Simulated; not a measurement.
Kinetic energies: the exact non-interacting value of the Kohn-Sham orbitals and orbital-free approximations, as 100 (|E| - |E exact|)/|E exact|, negative where the magnitude is too small. Species: Rf3+ [Rn] 5f14 7s1; Au [Xe] 4f14 5d10 6s1; Rb [Kr] 5s1. Method: non-relativistic Kohn-Sham, r2SCAN, spin-polarised, spherical densities, point nucleus; meta-GGA in the generalised Kohn-Sham scheme; computed with a radial shooting solver on a logarithmic mesh with Libxc functionals. Every spin shell is full or empty, so the densities are truly spherical. Functionals are evaluated on that one density, not self-consistently.

\begin{tabular}{lrrr}
functional & Rf3+ & Au & Rb \\ \hline
exact (hartree) & 34334.5 & 17865.4 & 2938.53 \\
Thomas-Fermi & -4.22 & -4.64 & -5.80 \\
TF + vW & +28.19 & +30.93 & +40.15 \\
TF + vW/9 & -0.62 & -0.69 & -0.69 \\
TF + vW/5 & +2.26 & +2.48 & +3.39 \\
LC94 & +0.05 & +0.02 & +0.07 \\
APBEK & +0.06 & +0.04 & +0.14 \\
Thakkar & -0.83 & -0.78 & -0.46 \\
PG1 & +11.23 & +12.47 & +17.05 \\
\end{tabular}

Time and hardware: 3 timed runs behind this took 0.22 to 0.37 s of wall time each, on one thread (processor not recorded).
